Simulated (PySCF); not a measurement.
F₅OSi₂, doublet, at a GFN2-xTB geometry; MP2/STO-3G (PySCF).

Starting point, a job that works:

The PySCF input:
```python
from pyscf import gto, scf, mp

mol = gto.Mole()
mol.atom = '''
F 
Si 1 1.595704
F  2 1.595464 1 101.981961
O  2 1.607873 3 108.384158 1 114.787256
Si 4 1.590386 2 150.487029 3 -64.288751
F  5 1.572631 4 113.317967 2 27.556799
F  5 1.572785 6 107.964699 4 122.195043
F  5 1.571716 6 108.508154 7 118.102500
'''
mol.basis = 'sto-3g'
mol.charge = 0
mol.spin = 1
mol.verbose = 4
mol.build()

mf = scf.UHF(mol)
mf.kernel()

pt = mp.MP2(mf)
pt.kernel()
print('E(MP2) = %.10f' % pt.e_tot)
```

It converges to -1135.54400 Eh.

Edit:
```diff
 mol.charge = 0
-mol.spin = 1
+mol.spin = 3
 mol.build()
```

Task: What happens when this is run?

Result: The spin was typed as 3, another state of the same parity. The run ends without an error, but with the wrong result: -1135.15695 Eh against -1135.54400 Eh for the correct input (242.9 kcal/mol). Signs: electrons (alpha, beta) 42, 39 in place of 41, 40; <S^2> 3.76 in place of 0.76; MP2 correlation energy -0.1456 Eh in place of -0.1647 Eh.

Edit:
```diff
 mol.basis = 'sto-3g'
-mol.charge = 0
+mol.charge = 1
 mol.spin = 1
```

Task: Predict the outcome of the edited job.

Result: The charge was typed as 1. The program stops before any SCF cycle: `RuntimeError: Electron number 80 and spin 1 are not consistent`.

Edit:
```diff
 mf = scf.UHF(mol)
-mf.kernel()
```

Task: What does the program do after this edit?

Result: The SCF wasn't run ahead of the correlated step. The program accepts it and gives the same energy as the correct input, -1135.54400 Eh, so here the slip does no harm.

Edit:
```diff
 Si 4 1.590386 2 150.487029 3 -64.288751
-F  5 1.572631 4 113.317967 2 27.556799
+F  8 1.572631 4 113.317967 2 27.556799
 F  5 1.572785 6 107.964699 4 122.195043
```

Task: What does the program do after this edit?

Result: Row 6 of the Z-matrix refers to an atom that comes later. The program stops before any SCF cycle: `IndexError: list index out of range`.
